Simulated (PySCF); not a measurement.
Compound: Cu(NCMe)(SMe), C₃H₆CuNS (singlet state).
Bonds: Cu1–N2, Cu1–S8, N2–C3, C3–C4, S8–C9. Hydrogens: H5, H6, H7 on C4; H10, H11, H12 on C9.

Theory: PBE0-D3(BJ)/def2-SVP geometry optimisation, gas phase in PySCF.

Task: How far are the bound atoms from Cu1?

Result: 2 atoms: N2 1.864 Å, S8 2.143 Å. The nearest atom not counted as bound is C3, at 3.02 Å.

Task: What is the shape at Cu1?

Result: Almost linear: angle 177.6°.

Task: What are the other bond lengths?

Result: N2–C3 1.156 Å; C3–C4 1.447 Å; C4–H5, C4–H6, C4–H7 1.100 Å; S8–C9 1.828 Å; C9–H10, C9–H11, C9–H12 1.101 Å.

Task: Give some angles away from the centre.

Result: Cu1–N2–C3 179.3°, N2–C3–C4 179.9°, Cu1–S8–C9 102.5°.

Task: What are the rotational constants (commonest isotopes, rigid rotor)?

Result: A = 12240, B = 694.7, C = 663.0 MHz: a near-prolate asymmetric top.

Point group: near Cs, missed by 0.13 Å at most; the miss may be what the optimiser left on a soft mode. Charge 0, singlet. Stationary, but not proved a minimum.

The run took 83 s on an Arm Neoverse V1 with one thread (shared host), and the process peaked at 0.57 GiB of memory. That covers the optimisation of the geometry.
